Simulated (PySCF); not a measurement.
## Radial density of Pu(70+) (plutonium, charge +70)

UHF, [Ar] 3d6, high-spin 5D determinant. All numbers are calculated (PySCF 2.14, no relativity, point nucleus, in an uncontracted even-tempered set (16 s from 23 bohr⁻², ratio 2.5; 10 p from 30 bohr⁻², ratio 2.5; 7 d from 30 bohr⁻², ratio 2.5; 4 f from 110 bohr⁻², ratio 2.7; 3 g from 170 bohr⁻², ratio 2.7)).

```json
{"r (bohr)": "0.000277", "4πr²ρ (e/bohr)": "0.5462", "4πr²(ρα − ρβ)": "0.0000"}
{"r (bohr)": "0.000466", "4πr²ρ (e/bohr)": "1.491", "4πr²(ρα − ρβ)": "0.0000"}
{"r (bohr)": "0.000783", "4πr²ρ (e/bohr)": "3.975", "4πr²(ρα − ρβ)": "-0.0001"}
{"r (bohr)": "0.00132", "4πr²ρ (e/bohr)": "10.17", "4πr²(ρα − ρβ)": "-0.0002"}
{"r (bohr)": "0.00222", "4πr²ρ (e/bohr)": "24.31", "4πr²(ρα − ρβ)": "-0.0005"}
{"r (bohr)": "0.00373", "4πr²ρ (e/bohr)": "51.83", "4πr²(ρα − ρβ)": "-0.0010"}
{"r (bohr)": "0.00627", "4πr²ρ (e/bohr)": "91.46", "4πr²(ρα − ρβ)": "-0.0013"}
{"r (bohr)": "0.0105", "4πr²ρ (e/bohr)": "120.1", "4πr²(ρα − ρβ)": "0.0050"}
{"r (bohr)": "0.0177", "4πr²ρ (e/bohr)": "113.7", "4πr²(ρα − ρβ)": "0.1094"}
{"r (bohr)": "0.0298", "4πr²ρ (e/bohr)": "127.8", "4πr²(ρα − ρβ)": "1.2489"}
{"r (bohr)": "0.0502", "4πr²ρ (e/bohr)": "161.7", "4πr²(ρα − ρβ)": "8.7001"}
{"r (bohr)": "0.0844", "4πr²ρ (e/bohr)": "108.8", "4πr²(ρα − ρβ)": "28.5201"}
{"r (bohr)": "0.142", "4πr²ρ (e/bohr)": "111.5", "4πr²(ρα − ρβ)": "27.6175"}
{"r (bohr)": "0.239", "4πr²ρ (e/bohr)": "20.64", "4πr²(ρα − ρβ)": "3.5191"}
{"r (bohr)": "0.402", "4πr²ρ (e/bohr)": "0.1813", "4πr²(ρα − ρβ)": "0.0278"}
```

A non-relativistic calculation at this Z misses sizeable relativistic shifts. Spin-orbit coupling is strong in this species (close to jj coupling), so the high-spin LS determinant is a model state, not a physical level.
